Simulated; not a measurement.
trans-Cu(NH3)2(malonaldehydate)2 (C₆H₁₂CuN₂O₄) was relaxed with PBE-D4 (def2-SVP) in these states: charge +1 triplet, charge -1 singlet, neutral doublet. The geometries follow in no particular order.

A:

| atom | x (Å) | y (Å) | z (Å) |
| --- | --- | --- | --- |
| Cu1 | 0.002 | 0.003 | 0.009 |
| N2 | 1.181 | 0.998 | 1.118 |
| H3 | 1.187 | 0.783 | 2.122 |
| H4 | 0.993 | 2.024 | 0.959 |
| H5 | 2.155 | 0.934 | 0.718 |
| N6 | -1.182 | -0.979 | -1.106 |
| H7 | -1.193 | -0.749 | -2.106 |
| H8 | -2.154 | -0.912 | -0.700 |
| H9 | -1.005 | -2.010 | -0.965 |
| O10 | 3.344 | 1.200 | -0.507 |
| C11 | 2.838 | 1.451 | -1.627 |
| C12 | 1.728 | 2.266 | -1.999 |
| C13 | 0.950 | 3.195 | -1.246 |
| O14 | 0.921 | 3.448 | -0.017 |
| H15 | 3.329 | 0.972 | -2.535 |
| H16 | 1.521 | 2.279 | -3.084 |
| H17 | 0.259 | 3.802 | -1.915 |
| O18 | -3.335 | -1.170 | 0.536 |
| C19 | -2.816 | -1.441 | 1.645 |
| C20 | -1.718 | -2.284 | 1.992 |
| C21 | -0.974 | -3.222 | 1.217 |
| O22 | -0.964 | -3.458 | -0.016 |
| H23 | -3.281 | -0.960 | 2.565 |
| H24 | -1.496 | -2.314 | 3.074 |
| H25 | -0.290 | -3.856 | 1.869 |

B:

Cartesian coordinates in Å:
```
Cu 0.000 0.000 0.000
N -1.485 1.159 -0.824
H -2.307 0.611 -1.113
H -1.115 1.647 -1.652
H -1.791 1.859 -0.133
N 1.484 -1.159 0.825
H 2.309 -0.611 1.108
H 1.786 -1.864 0.137
H 1.116 -1.640 1.657
O 0.214 1.359 1.508
C 1.141 2.229 1.539
C 2.104 2.514 0.550
C 2.133 1.893 -0.714
O 1.383 0.962 -1.152
H 1.178 2.840 2.474
H 2.836 3.307 0.754
H 2.900 2.256 -1.441
O -0.213 -1.358 -1.508
C -1.141 -2.229 -1.539
C -2.104 -2.514 -0.551
C -2.132 -1.893 0.714
O -1.383 -0.962 1.151
H -1.177 -2.840 -2.475
H -2.835 -3.307 -0.755
H -2.900 -2.257 1.440
```

C:

```xyz
25

Cu   -0.0007   -0.0007   -0.0003
N    -0.8551    0.7425   -2.0242
H    -1.7748    1.1995   -1.9661
H    -0.9550   -0.0382   -2.6859
H    -0.2151    1.4213   -2.4564
N     0.8563   -0.7404    2.0238
H     1.7714   -1.2061    1.9637
H     0.2131   -1.4100    2.4658
H     0.9674    0.0447    2.6784
O     1.8194    0.7956   -0.4624
C     2.7756    0.0973   -0.9088
C     2.7733   -1.2707   -1.2614
C     1.6274   -2.0963   -1.2248
O     0.4593   -1.8028   -0.8369
H     3.7502    0.6345   -1.0502
H     3.7100   -1.7067   -1.6383
H     1.7719   -3.1457   -1.5942
O    -1.8205   -0.7968    0.4619
C    -2.7766   -0.0988    0.9085
C    -2.7743    1.2690    1.2615
C    -1.6285    2.0947    1.2249
O    -0.4602    1.8012    0.8372
H    -3.7506   -0.6357    1.0504
H    -3.7110    1.7048    1.6387
H    -1.7728    3.1439    1.5951
```

Judge from the bond lengths which geometry belongs to which state (an estimate).

A is the charge -1 singlet (Cu1–O22 3.593 Å, Cu1–O10 3.588 Å, Cu1–O18 3.577 Å); B is the charge +1 triplet (Cu1–O22 2.041 Å, Cu1–O10 2.041 Å, Cu1–O18 2.041 Å); C is the neutral doublet (Cu1–O22 2.040 Å, Cu1–O10 2.040 Å, Cu1–O18 2.039 Å).

The name describes the doublet; other states may take another shape. The charge -1 singlet has come apart into loosely held pieces.

Cost: 3 timed runs behind this (PBE-D4/def2-SVP relaxation; inputs of 25 atoms) took 16 to 71 s of wall time each, on one NVIDIA H100 GPU, with 2 threads of AMD EPYC 7R13. Launch command: `dft run in.yaml --threads 2 --pin off --events-out ev --progress --plain --max-ram 22528MiB --backend cuda --devices 0, --max-vram 18GiB`. The hosts and some GPUs were shared, and the program was a development build.
